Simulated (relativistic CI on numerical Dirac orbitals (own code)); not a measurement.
**Sensitivity of the levels of Mc47+ to α and to the nuclear radius**

Method of calculation: Dirac-Coulomb-Breit CI, orbitals from a KLI potential per configuration, derivatives by finite differences, unscaled Slater integrals, QED left out (own radial code, finite nucleus).

CI space (outside the closed core [Kr] 4d10 4f14): 5s2.5p6, 5s2.5p5.5d, 5s2.5p5.5f, 5s.5p6.5d, 5s.5p6.5f, 5p6.5d2, 5p5.5d3, 5p5.5d2.5f. Double excitations out of closed p, d and f shells are left out; levels of such configurations are missing from the list, as are those of other unlisted configurations, and high levels can miss mixing partners.

With x = (α/α₀)² − 1 an excitation energy changes as ω = ω₀ + qx; K = 2q/ω₀ is the relative enhancement. Terms are leading LS components, so labels can repeat. The field-shift factor is F = δν/δ⟨r²⟩ for the transition from the lowest level.

Lowest level 5s2.5p6 1S_0.

```tsv
Level	ω₀ (cm⁻¹)	q (cm⁻¹)	F (GHz/fm²)
5s2.5p5.5d 3P°_0	1384054	104900	374
5s2.5p5.5d 3P°_1	1429214	115300	383
5s2.5p5.5d 3F°_3	1442962	107600	367
5s2.5p5.5d 3D°_2	1452705	107400	377
5s2.5p5.5d 3F°_4	1816260	519900	554
5s2.5p5.5d 1D°_2	1834970	519100	572
5s2.5p5.5d 3D°_3	1874502	517800	579
5s2.5p5.5d 1P°_1	2018404	531400	528
5s2.5p5.5f 3D_1	3638718	549100	618
5s2.5p5.5f 3D_2	3681404	543700	781
5s2.5p5.5f 3G_4	3686359	516000	970
5s2.5p5.5f 3F_3	3706752	518200	959
5s2.5p5.5f 3G_5	3777680	613600	1040
5s2.5p5.5f 1F_3	3798883	624800	937
5s2.5p5.5f 3F_4	3827875	613500	1040
5s2.5p5.5f 1D_2	3854013	613700	973
5s2.5p5.5d 3F°_2	3958557	4.769e+06	-11200
5s2.5p5.5d 3D°_1	4084213	4.697e+06	-11000
5s2.5p5.5d 3P°_2	4366710	5.186e+06	-11000
5s2.5p5.5d 3F°_3	4382732	5.175e+06	-11000
5s.5p6.5d 3D_1	5042379	4.898e+06	-45300
5s.5p6.5d 3D_2	5064057	4.906e+06	-45200
5s.5p6.5d 3D_3	5432690	5.336e+06	-45000
```

At this charge energies of transitions that change n are usually good to better than 1 %, and those within a shell (Δn = 0) to a few per cent.

Question: Which transition from the lowest level has the largest |K|?

Answer: 5s2.5p5.5d 3F°_2 at 3958557 cm⁻¹, K = 2.41.
